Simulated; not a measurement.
Ne+, 9 electrons, occupied as [He] 2s2 2p5.

All-electron calculation, scalar-relativistic Kohn-Sham, r2SCAN, spin-unpolarised, spherical densities, finite nucleus; meta-GGA in the generalised Kohn-Sham scheme; Fermi nuclear charge, rms radius 3.0055 fm. Program: a radial shooting solver on a logarithmic mesh with Libxc functionals.

Energy parts (eV):
| part | energy |
|---|---|
| total | -3489.353 |
| kinetic | 3489.485 |
| electron-nucleus | -8258.576 |
| Hartree | 1602.939 |
| exchange-correlation | -323.202 |

Orbitals (lengths in bohr, moments of r in powers of bohr):
[
 {"orbital": "1s", "occ.": "2", "eigenvalue (eV)": "-860.7357", "<1/r>": "9.632"},
 {"orbital": "2s", "occ.": "2", "eigenvalue (eV)": "-57.7801", "<1/r>": "1.695"},
 {"orbital": "2p", "occ.": "5", "eigenvalue (eV)": "-32.9945", "<1/r>": "1.539"}
]

The highest occupied level is 2p at -32.995 eV. For comparison, the ionisation energy in NIST's Atomic Spectra Database is 40.963 eV (measured). In exact Kohn-Sham theory the highest level is minus the ionisation energy, but local and semilocal functionals leave it too shallow, through self-interaction and a potential that decays too fast; potentials with the right tail come closer. Summed over all electrons, <r^2> = 6.847 bohr^2, which gives a Langevin (diamagnetic) susceptibility term of -5.42 x 10^-6 cm^3/mol. The density falls to 0.001 e/bohr^3 at r = 2.61 bohr.

Beside tabulated values, note that spin-unpolarised runs miss the spin-polarisation part of the exchange energy of open shells.

Cost: the run behind this took 0.07 s (wall time) on one thread (processor not recorded).
